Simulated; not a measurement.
AsBH6 (SMILES B.[AsH3]) moved off its minimum; all values from the program, cores frozen in correlated methods.
(charge 0, multiplicity 1)
```xyz
8

B      0.52158     1.42039     0.88116
H      1.68088     1.19919     1.06364
H      0.27572     2.18069     0.16686
H     -0.12962     1.29077     2.00263
As    -0.09729    -0.22283    -0.15380
H      0.52104    -0.52219    -1.59015
H     -1.49150    -0.37725    -0.56164
H      0.05220    -1.63431     0.36770
```

Give the forces (eV/Å), the total energy and the dipole at CCSD(T)/cc-pVTZ.


```json
[
 {"atom": "B1", "Fx": "0.281", "Fy": "-3.032", "Fz": "4.194"},
 {"atom": "H2", "Fx": "0.279", "Fy": "-0.006", "Fz": "-0.091"},
 {"atom": "H3", "Fx": "-1.027", "Fy": "3.203", "Fz": "-2.402"},
 {"atom": "H4", "Fx": "0.583", "Fy": "0.349", "Fz": "-1.535"},
 {"atom": "As5", "Fx": "1.226", "Fy": "-1.109", "Fz": "-1.273"},
 {"atom": "H6", "Fx": "-0.405", "Fy": "0.367", "Fz": "1.164"},
 {"atom": "H7", "Fx": "-1.061", "Fy": "0.114", "Fz": "-0.220"},
 {"atom": "H8", "Fx": "0.124", "Fy": "0.114", "Fz": "0.163"}
]
```
Energy -2262.7111 hartree, dipole 3.71 D.
